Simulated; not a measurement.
Reactions of FH$_{2}$InS, SMILES `[F][InH][SH]`.

Calculated with an electronic-structure code (gas phase, PBE0-D4/def2-TZVP geometries, no zero-point term in ΔE). CBS: MP2 limit from def2 TZ/QZ plus the TZ coupled-cluster correction, frozen cores. This one scheme is used for every species, atoms too. DFT in def2-TZVPP. B3LYP here is the variant with VWN-RPA as its local correlation; programs differ in this. Open shells (•) are unrestricted, without spin–orbit coupling. Spin–orbit coupling would lower the free atoms: a little for F, S; strongly for In. def2 core potentials past Kr. For I, In outer-core shells are correlated without core-valence functions, so the limit isn't a true one: a few kJ/mol of doubt a bond, and 10 to 20 or more in all where bonds break to atoms. One conformer a species, not always the lowest.

```tsv
reaction	HF/CBS(def2) (kJ/mol)	B3LYP-D4 (kJ/mol)	CCSD/CBS(def2) (kJ/mol)	CCSD(T)/CBS(def2) (kJ/mol)
`[F][InH][SH]` + `CI` → `[F][InH][CH2]I` + H₂S	123	110	103	101
`[F][InH][SH]` + `CCO` → `C[CH](O)[InH][SH]` + H–F	148	110	107	102
`[F][InH][SH]` + `N#COCO` → `N#C[O][InH][F]` + `OCS`	38	37	32	33
`[F][InH][SH]` + `OC=S` → `O[C](=S)[InH][F]` + H₂S	117	80	89	83
`[F][InH][SH]` + `CNC` → `C[N](C)[InH][SH]` + H–F	90	65	54	49
`[F][InH][SH]` → F• + 2 H• + In• + S•	893	1279	1292	1320
`[F][InH][SH]` + H₂O → `[OH][InH][F]` + H₂S	69	67	68	67
`[F][InH][SH]` + H₂S → `[SH][InH][SH]` + H–F	-15	-20	-27	-29
`[F][InH][SH]` + H₂O → `[OH][InH][SH]` + H–F	49	41	35	33
`[F][InH][SH]` + H–F → `[F][InH][F]` + H₂S	23	31	36	38
```

Largest T1 diagnostic: 0.019, for `O[C](=S)[InH][F]`.

Wall-clock times of runs on species here (2 to 13 atoms): PBE0-D4/def2-TZVPP single point (19 runs), 0.15 to 5.5 s each on 2 to 4 threads, plus one NVIDIA H100 GPU for 2 of the runs; PBE0-D4/def2-TZVP vibrational analysis (15 runs), 0.8 s to 3.4 min each on 2 to 4 threads. They ran on various AMD EPYC, Arm Neoverse and Intel Xeon processors (where recorded). Some hosts and some GPUs were shared with other jobs. The program was a development build.
